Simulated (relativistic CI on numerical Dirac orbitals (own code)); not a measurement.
# Sensitivity of the levels of Sg XLV to α and to the nuclear radius

These numbers are calculated, not measured: Dirac-Coulomb-Breit CI, orbitals from a KLI potential per configuration, derivatives by finite differences, unscaled Slater integrals, QED left out (own radial code, finite nucleus).

Configuration list (outside the closed core [Kr] 4d10): 4f14 5s2, 4f14 5s 5p, 4f14 5p2, 4f14 5s 5d, 4f14 5s 5f, 4f14 5d2, 4f12 5s2 5p2, 4f14 5p 5d. Levels of other configurations are missing.

With x = (α/α₀)² − 1 an excitation energy changes as ω = ω₀ + qx; K = 2q/ω₀ is the relative enhancement. Terms are leading LS components, so labels can repeat. The field-shift factor is F = δν/δ⟨r²⟩ for the transition from the lowest level.

Lowest level 4f14 5s2 1S_0.

```csv
Level,ω₀ (cm⁻¹),q (cm⁻¹),F (GHz/fm²)
4f14 5s 5p 3P°_0,728473,212700,-14400
4f14 5s 5p 3P°_1,785837,232300,-14400
4f14 5p2 3P_0,1642650,469300,-28900
4f14 5s 5p 3P°_2,2269470,2.711e+06,-17700
4f14 5s 5p 1P°_1,2376174,2.682e+06,-17500
4f14 5p2 3P_1,3128616,2.934e+06,-32100
4f14 5p2 1D_2,3140300,2.929e+06,-31700
4f14 5s 5d 3D_1,3533782,2.783e+06,-17500
4f14 5s 5d 3D_2,3563484,2.787e+06,-17700
4f14 5s 5d 3D_3,3805232,3.077e+06,-17500
4f14 5s 5d 1D_2,3857618,3.07e+06,-17700
4f14 5p 5d 3F°_2,4304967,3.026e+06,-32100
4f14 5p 5d 3D°_1,4416522,3.005e+06,-32000
```

At this charge energies of transitions that change n are usually good to better than 1 %, and those within a shell (Δn = 0) to a few per cent.

Which transition from the lowest level has the largest |K|?

4f14 5s 5p 3P°_2 at 2269470 cm⁻¹, K = 2.39.
